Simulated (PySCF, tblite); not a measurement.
Isomers of C3H4ClO2Si (doublet state). Method: GFN2-xTB as coded in tblite; computed harmonic values from a numerical Hessian at the method's own geometry, unscaled. Against measured fundamentals such values can be off by several per cent, at times by over 20. Modes of hydrogen on silicon can be 10 to 20 % off. One conformer each. Open shells enter through the occupations alone, without spin polarisation, and single modes of such species can be off by tens of per cent.

Electronic energies: B3LYP/pcH-1 single points on the GFN2-xTB geometries (PySCF, gas phase).

| SMILES | electronic energy, lowest = 0 (kJ/mol) |
| --- | --- |
| ClC1=CO[SiH]OC1 | 44.0 |
| ClC1=CO[SiH2]O[CH]1 | 0.0 |
| ClC1=[C]O[SiH2]OC1 | 131.4 |

Question: How do GFN2-xTB zero-point energies change the relative energies?

Answer: 
```tsv
SMILES	ZPE (kJ/mol)	of it from modes above 1550 cm⁻¹	electronic (kJ/mol)	with ZPE, lowest = 0 (kJ/mol)	lowest mode (cm⁻¹)	rings
ClC1=CO[SiH2]O[CH]1	163.1	65.5	0.0	0.0	73	1
ClC1=CO[SiH]OC1	174.1	77.0	44.0	55.0	79	1
ClC1=[C]O[SiH2]OC1	164.8	73.5	131.4	133.1	44	1
```

The zero-point energies span 11.0 kJ/mol, from `ClC1=CO[SiH2]O[CH]1` to `ClC1=CO[SiH]OC1`. The order is unchanged.

Question: And how do the electronic energies of GFN2-xTB itself compare?

Answer: `ClC1=CO[SiH2]O[CH]1` 0.0; `ClC1=CO[SiH]OC1` 69.6; `ClC1=[C]O[SiH2]OC1` 120.7 kJ/mol, lowest = 0. Against the energies above, taken from the same isomer `ClC1=CO[SiH2]O[CH]1`, the largest difference is 25.6 kJ/mol.

Question: What do entropy and thermal enthalpy add at 298.15 K and 1 bar (rigid rotor, harmonic oscillator, one conformer each)?

Answer: 
```tsv
SMILES	point group	symmetry number	S (J/(mol K))	H − H(0) (kJ/mol)	ZPE + H − H(0) − TS (kJ/mol)
ClC1=CO[SiH2]O[CH]1	C2v	2	358.5	22.18	78.4
ClC1=CO[SiH]OC1	C1	1	361.8	21.48	87.7
ClC1=[C]O[SiH2]OC1	C1	1	375.6	22.72	75.5
```

S holds R ln(2S + 1) for the spin.

Wall times with 11 atoms in the input: PySCF (3 runs), 59 to 88 s each. They ran on one thread of Arm Neoverse N1 or Arm Neoverse V1. Each time covers all that its run computed. The hosts were shared with other jobs, which can slow a run.
